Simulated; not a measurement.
Results of a calculation; reference values are marked as such.
Cs+, configuration [Xe] (the NIST ground configuration).

Level of theory: Dirac Kohn-Sham, PBE, spin-unpolarised, spherical densities, point nucleus (a radial shooting solver on a logarithmic mesh with Libxc functionals).

Energy parts (eV):
part                      energy
total                 -211980.34
kinetic                225755.58
electron-nucleus      -515201.14
Hartree                 82705.47
exchange-correlation    -5240.25

Orbitals (lengths in bohr, moments of r in powers of bohr; <r^-3> diverges for s and p1/2; r(max) is where P^2 peaks):
orbital  occ.  eigenvalue (eV)      <r>   r(max)      <r^2>  <r^-3>
1s1/2       2        -35777.12  0.02611  0.01678  0.0009249       -
2s1/2       2        -5614.291   0.1117  0.09502    0.01477       -
2p1/2       2        -5281.805  0.09403  0.07270    0.01089       -
2p3/2       4        -4929.530  0.09992  0.07768    0.01216    5924
3s1/2       2        -1171.354   0.2987   0.2727     0.1021       -
3p1/2       2        -1032.530   0.2887   0.2592    0.09687       -
3p3/2       4        -965.0200   0.3005   0.2702     0.1047    1162
3d3/2       4        -721.2158   0.2714   0.2186    0.08710   187.9
3d5/2       6        -706.8845   0.2751   0.2217    0.08935   172.7
4s1/2       2        -225.2855   0.6947   0.6430     0.5450       -
4p1/2       2        -175.4760   0.7206   0.6568     0.5912       -
4p3/2       4        -161.7068   0.7481   0.6810     0.6370   237.6
4d3/2       4         -80.7521   0.8307   0.7163     0.8037   30.59
4d5/2       6         -78.4673   0.8411   0.7245     0.8240   27.85
5s1/2       2         -31.9013    1.739    1.545      3.409       -
5p1/2       2         -19.8036    2.009    1.729      4.594       -
5p3/2       4         -18.1559    2.101    1.803      5.028   28.12

The highest occupied level is 5p3/2 at -18.156 eV. For comparison, the ionisation energy in NIST's Atomic Spectra Database is 23.157 eV (measured). In exact Kohn-Sham theory the highest level is minus the ionisation energy, but local and semilocal functionals leave it too shallow, through self-interaction and a potential that decays too fast; potentials with the right tail come closer. The density falls to 0.001 e/bohr^3 at r = 4.04 bohr.

Cost: the run behind this needed 0.19 s of wall time on one thread (processor not recorded).
